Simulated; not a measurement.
A set of 12 reactions (ligand exchange), with CCSD(T)/CBS values in kJ/mol:

```tsv
reaction	ΔE
`[OH][Cd][Cl]` + HBr → `[OH][Cd][Br]` + HCl	-25.0
`C[SiH](O)[Si](O)(O)O` + H₂S → `C[SiH](O)S` + `O[SiH](O)O`	-92.3
`C=NC[SiH2]C` + `C[SiH](S)Cl` → `C[SiH2]S[SiH](C)Cl` + `C=NC`	-78.6
`BOCF` + `C#C[SiH2]O` → `BO[SiH2]C#C` + `OCF`	-1.3
`CO[SiH2]P` + `O[SiH2]F` → `F[SiH2]OP` + `CO[SiH3]`	39.3
`F[CH]([SiH3])[ZnH]` + `N=C(N)O` → `N=C(N)O[SiH3]` + `F[CH2][ZnH]`	-87.6
`C[S][GeH]([CH3])[Cl]` + CH₃OH → `C[O][GeH]([Cl])[S]C` + CH₄	-54.9
`C[Si](C)(C)[CH2][Ga]([F])[Cl]` + `O=C/C=C\O` → `[F][Ga-]1([Cl])[O]C=CC=[O+]1` + `C[Si](C)(C)C`	-137.4
`B[SiH](F)I` + H₂S → `F[SiH](S)I` + BH₃	-67.9
`C[CH2][AlH][CH2]C` + H₂Se → `C[CH2][AlH][SeH]` + `CC`	-153.8
`F[Si](F)(F)[SiH2]Cl` + HBr → `F[Si](F)(F)Br` + `[SiH3]Cl`	-101.6
`C=C(F)B(S)Cl` + `O[SiH3]` → `[SiH3]OB(S)Cl` + `C=CF`	-106.4
```

Isolated molecules relaxed with PBE0-D4/def2-TZVP; ΔE leaves out vibrations. CBS: MP2 limit from def2 TZ/QZ plus the TZ coupled-cluster correction, frozen cores. This one scheme is used for every species. Functionals use def2-TZVPP. def2 core potentials past Kr. For Br, Cd, Ga, Ge, I, Se outer-core shells are correlated without core-valence functions, which leaves a few kJ/mol of doubt a bond. Scalar relativity is left out up to krypton. One conformer a species, not always the lowest. Close contacts that the SMILES don't draw, and that count in the energies: I···B 2.62 Å in `B[SiH](F)I`.

Q: Give the mean, mean absolute and largest difference (level minus CCSD(T)/CBS, kJ/mol) for: PBE-D4, PBE0-D4, ωB97X-V, B2PLYP, PBE, r2SCAN, PBE0, HF/def2-TZVPP, MP2/def2-TZVPP, CCSD/def2-TZVPP, CCSD(T)/def2-TZVPP, HF/def2-QZVPP, MP2/CBS(def2), CCSD/CBS(def2). (Best estimate.)

A: the program gave:
```
             level   mean  mean absolute  largest
            PBE-D4   10.5           10.7     25.7
           PBE0-D4    5.3            5.4     13.0
           ωB97X-V    0.0            3.7     -8.4
            B2PLYP   -1.8            3.2     -8.4
               PBE   10.6           10.6     27.0
            r2SCAN    1.4            3.7     10.8
              PBE0    5.3            5.4     14.3
     HF/def2-TZVPP  -16.3           17.1    -55.1
    MP2/def2-TZVPP   -2.7            3.0     -8.2
   CCSD/def2-TZVPP   -1.8            3.4    -15.5
CCSD(T)/def2-TZVPP    0.0            2.6     -9.7
     HF/def2-QZVPP  -16.8           17.7    -55.6
     MP2/CBS(def2)   -2.7            4.4    -10.0
    CCSD/CBS(def2)   -1.8            2.4     -5.8
```

The largest T1 diagnostic in the set is 0.018, for `O=C/C=C\O` (customary mark 0.02).

CCSD(T)/CBS is a level of theory with its own doubt, and the functionals carry their triple-zeta basis error, so these figures describe this set and don't rank the functionals.

Wall times of runs on species here (2 to 19 atoms): PBE-D4/def2-TZVPP single point (46 runs), 0.2 to 15 s each on 2 to 4 threads, plus one NVIDIA H100 GPU for 7 of the runs; wB97X-V/def2-TZVPP single point (46 runs), 0.45 to 14 s each on 2 to 4 threads, plus one NVIDIA H100 GPU for 7 of the runs; PBE0-D4/def2-TZVP relaxation (46 runs), 0.6 to 98 s each on 2 to 4 threads, plus one NVIDIA H100 GPU for 7 of the runs; PBE0-D4/def2-TZVP vibrational analysis (39 runs), 1.5 s to 5 min each on 2 to 4 threads, plus one NVIDIA H100 GPU for 2 of the runs. They ran on various AMD EPYC, Arm Neoverse and Intel Xeon processors (where recorded). Some hosts and some GPUs were shared with other jobs. The program was a development build.
